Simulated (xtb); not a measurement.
OSe (SMILES O=[Se]), triplet, geometry from GFN2-xTB; GFN2-xTB (xtb).

Starting point, a job that works:

Input for xtb:
```
$ xtb mol.xyz --gfn 2 --chrg 0 --uhf 2 --json

# file mol.xyz
2

O     -0.00000000    -0.00000000    -1.29850896
Se     0.00000000     0.00000000     0.30553152
```

It converges to -7.17115 Eh.

Edit:
```diff
-Se     0.00000000     0.00000000     0.30553152
+Sex    0.00000000    0.00000000    0.30553152
```

Problem. What does the program do after this edit?

Solution. The element symbol of atom 2 was typed as Sex. The program accepts it and gives the same energy as the correct input, -7.17115 Eh, so here the slip does no harm.

Edit:
```diff
-$ xtb mol.xyz --gfn 2 --chrg 0 --uhf 2 --json
+$ xtb mol.xyz --gfn 2 --chrg 0 --uhf 2 --charge=0 --json
```

Problem. Predict the outcome of the edited job.

Solution. An option is misspelt. The program ignores the option; the run is otherwise unchanged.

Edit:
```diff
-$ xtb mol.xyz --gfn 2 --chrg 0 --uhf 2 --json
+$ xtb mol.xyz --gfn 2 --chrg 0 --uhf 3 --json
```

Problem. What happens when this is run?

Solution. --uhf was given the multiplicity, not the number of unpaired electrons. The program accepts it and gives the same energy as the correct input, -7.17115 Eh, so here the slip does no harm.

Edit:
```diff
-$ xtb mol.xyz --gfn 2 --chrg 0 --uhf 2 --json
+$ xtb mol.xyz --gfn 3 --chrg 0 --uhf 2 --json
```

Problem. What happens when this is run?

Solution. --gfn 3 names no method. The program accepts it and gives the same energy as the correct input, -7.17115 Eh, so here the slip does no harm.
